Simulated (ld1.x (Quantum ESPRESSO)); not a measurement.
# Ge (Z = 32): RRKJ pseudisation with PBE, fully relativistic reference atom.

```json
{
  "Element": "Ge",
  "Generator": "ld1.x (Quantum ESPRESSO) 7.5",
  "Type": "norm-conserving RRKJ (Kleinman–Bylander form)",
  "Functional": "PBE",
  "Relativity": "fully relativistic",
  "Frozen core": "[Ne]",
  "Valence charge": "22",
  "Reference configuration": "3s2 3p6 3d10 4s2 4p2",
  "Partial waves": "3s (bound): rc 0.60 bohr; 3p (bound): rc 1.00 bohr; 3d (bound): rc 0.80 bohr",
  "Local potential": "the d channel",
  "Core correction": "none",
  "rho0": "0.01"
}
```

Open shells are filled in proportion to 2j + 1 (rel_dist='average').

Occupied shells without a wave of their own: 4p, 4s. They enter only through the test configuration that unscreens the potential.

All-electron outer shells of the reference configuration (PBE, scalar-relativistic, ld1.x):

```
shell  level (eV)  outermost node (bohr)  outermost maximum (bohr)
   2s    -1371.79                   0.06                      0.18
   2p    -1198.71                      –                      0.14
   3s     -168.49                   0.26                      0.54
   3p     -115.62                   0.23                      0.54
   3d      -29.31                      –                      0.50
   4s      -11.73                   0.77                      1.75
   4p       -3.90                   0.82                      2.22
```

Calculated quality:

- Ghost test: no extra level below or beside the all-electron valence levels (s, p1/2, p3/2, d3/2, d5/2, f tested) (spherical-Bessel basis up to 400 Ry, 20 bohr box)
- Largest excitation error: -271 meV (all-electron minus pseudo) for 3s2 3p6 3d10 4s0 4p4, out of 7 test configurations

The potential misses its own reference levels by up to 0.4 eV.

Generation and tests took about 2.2 s on one core of a shared server CPU.
